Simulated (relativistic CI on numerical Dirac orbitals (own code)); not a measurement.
**Line list: Electric-dipole lines, Cn41+**

Method of calculation: Dirac-Coulomb-Breit CI, orbitals from a KLI potential per configuration, model QED (radiative potential, 1s self-energy scaled to tabulated hydrogen-like ionisation energies up to Z = 110 and extrapolated), unscaled Slater integrals (own radial code, finite nucleus).

Configuration list (outside the closed core [Kr] 4d10 4f14): 5s2 5p6 5d3, 5s2 5p6 5d2 5f, 5s2 5p5 5d4, 5s2 5p6 5d2 5g, 5s2 5p6 5d2 6s, 5s 5p6 5d4, 5s2 5p6 5d 5f 6s, 5s2 5p6 5d2 6p, 5s 5p6 5d3 5f, 5s2 5p6 5d 5f 5g, 5s2 5p6 5d 5f2, 5s2 5p6 5f3, 5s2 5p6 5f2 5g, 5s2 5p6 5f2 6s, 5s2 5p6 5f2 6p, 5s2 5p6 5d 5g2, 5s2 5p6 5f 5g2, 5s2 5p6 5g3, 5s2 5p6 5g2 6s, 5s2 5p6 5g2 6p, 5s2 5p6 5d 6s2, 5s2 5p6 5f 6s2, 5s2 5p6 5g 6s2, 5s2 5p6 6s2 6p, 5s2 5p6 5d 5f 6p, 5s2 5p6 5f 5g 6p, 5s2 5p6 5f 6s 6p, 5s2 5p6 5f 6p2, 5p6 5d5, 5p5 5d6. Double excitations out of closed p, d and f shells are left out; levels of such configurations are missing from the list, as are those of other unlisted configurations, and high levels can miss mixing partners. These lack a partner that the ground configuration has and come out too high: 5s 5p6 5d3 5f.

```
λ vac (Å)                     Lower                          Upper   A (s⁻¹)  E lower (eV)  E upper (eV)
   44.976    5s2 5p6 5d3 2D_3/2 [1]    5s2 5p6 5d2 5f 2F°_5/2 [95]  5.79e+12         0.000       275.667
   45.077    5s2 5p6 5d3 4P_3/2 [3]   5s2 5p6 5d2 5f 2D°_5/2 [167]  1.53e+12        39.271       314.323
   45.279    5s2 5p6 5d3 4F_5/2 [2]   5s2 5p6 5d2 5f 4G°_7/2 [158]  2.81e+12        37.577       311.402
   45.422    5s2 5p6 5d3 2H_9/2 [6]  5s2 5p6 5d2 5f 2H°_11/2 [168]  6.26e+12        41.411       314.373
   45.530    5s2 5p6 5d3 4P_3/2 [3]   5s2 5p6 5d2 5f 4F°_3/2 [159]  3.76e+12        39.271       311.586
   45.531    5s2 5p6 5d3 2G_7/2 [5]   5s2 5p6 5d2 5f 2H°_9/2 [164]  3.10e+12        41.377       313.683
   45.537    5s2 5p6 5d3 2H_9/2 [6]   5s2 5p6 5d2 5f 2H°_9/2 [164]  9.61e+11        41.411       313.683
   45.542    5s2 5p6 5d3 4F_5/2 [2]   5s2 5p6 5d2 5f 4F°_5/2 [155]  2.19e+12        37.577       309.818
   45.612    5s2 5p6 5d3 4P_1/2 [4]   5s2 5p6 5d2 5f 4D°_1/2 [163]  4.12e+12        41.118       312.943
   45.827    5s2 5p6 5d3 4P_3/2 [3]   5s2 5p6 5d2 5f 4F°_5/2 [155]  1.26e+12        39.271       309.818
   45.916    5s2 5p6 5d3 2G_7/2 [5]   5s2 5p6 5d2 5f 4G°_7/2 [158]  2.59e+12        41.377       311.402
   45.975    5s2 5p6 5d3 2G_7/2 [5]   5s2 5p6 5d2 5f 4G°_9/2 [157]  1.34e+12        41.377       311.055
   46.022    5s2 5p6 5d3 2D_3/2 [1]    5s2 5p6 5d2 5f 4D°_3/2 [88]  2.95e+12         0.000       269.400
   46.416    5s2 5p6 5d3 4F_7/2 [8]   5s2 5p6 5d2 5f 2F°_7/2 [200]  2.38e+12        78.078       345.194
   46.505    5s2 5p6 5d3 4F_7/2 [8]   5s2 5p6 5d2 5f 4G°_9/2 [199]  2.85e+12        78.078       344.681
   46.753    5s2 5p6 5d3 2D_5/2 [7]   5s2 5p6 5d2 5f 2D°_5/2 [167]  2.96e+12        49.131       314.323
   46.761    5s2 5p6 5d3 2D_5/2 [7]   5s2 5p6 5d2 5f 2D°_3/2 [166]  3.05e+12        49.131       314.276
   46.854    5s2 5p6 5d3 4F_9/2 [9]   5s2 5p6 5d2 5f 4G°_9/2 [199]  2.32e+12        80.061       344.681
   47.029    5s2 5p6 5d3 2D_5/2 [7]   5s2 5p6 5d2 5f 2G°_7/2 [161]  1.48e+12        49.131       312.765
   47.489    5s2 5p6 5d3 4F_5/2 [2]   5s2 5p6 5d2 5f 2G°_7/2 [134]  1.26e+12        37.577       298.656
   47.941    5s2 5p6 5d3 2H_9/2 [6]   5s2 5p6 5d2 5f 2G°_9/2 [138]  2.51e+12        41.411       300.032
   51.640    5s2 5p6 5d3 4F_9/2 [9]   5s2 5p6 5d2 5f 2G°_9/2 [176]  1.22e+12        80.061       320.154
   51.650   5s2 5p6 5d3 4P_5/2 [12]   5s2 5p6 5d2 5f 2F°_7/2 [179]  1.73e+12        82.246       322.293
   52.386    5s2 5p6 5d3 4F_9/2 [9]  5s2 5p6 5d2 5f 2H°_11/2 [172]  1.02e+12        80.061       316.734
   53.144  5s2 5p6 5d3 2H_11/2 [13]  5s2 5p6 5d2 5f 2H°_11/2 [172]  1.78e+12        83.436       316.734
   53.430  5s2 5p6 5d3 2H_11/2 [13]      5s2 5p5 5d4 2G°_9/2 [169]  1.49e+12        83.436       315.485
   53.515    5s2 5p6 5d3 4F_9/2 [9]   5s2 5p6 5d2 5f 4D°_7/2 [160]  1.15e+12        80.061       311.742
   53.915    5s2 5p6 5d3 2H_9/2 [6]       5s2 5p5 5d4 2F°_7/2 [91]  1.36e+12        41.411       271.372
   54.051  5s2 5p6 5d3 2H_11/2 [13]  5s2 5p6 5d2 5f 2K°_13/2 [162]  8.77e+11        83.436       312.821
   55.266    5s2 5p6 5d3 2H_9/2 [6]   5s2 5p6 5d2 5f 4I°_11/2 [83]  5.84e+11        41.411       265.754
```

Terms are leading LS components. Brackets give the number of a level in order of energy, since labels repeat. The list gives strong lines, with weight on those to low levels, without lines whose two gauges differ by over a factor of 2.5, among the lowest 200 of 2680 levels, so that lines to higher ones, which can be the strongest, are missing. Levels whose partners in the same complex of configurations lie outside the list can be far off, and so can their lines. Rates are taken at the computed energies, electric ones in the length gauge.

At this charge energies of transitions that change n are usually good to better than 1 %, and those within a shell (Δn = 0) to a few per cent.

LS names give the leading component of a level, which can be under half, so a name can repeat, a term be missing and a line seem to break the LS rules.

Time and hardware: the calculation behind this took 3.5 s on one thread of Arm Neoverse V1. The host was shared, so the time is rough.
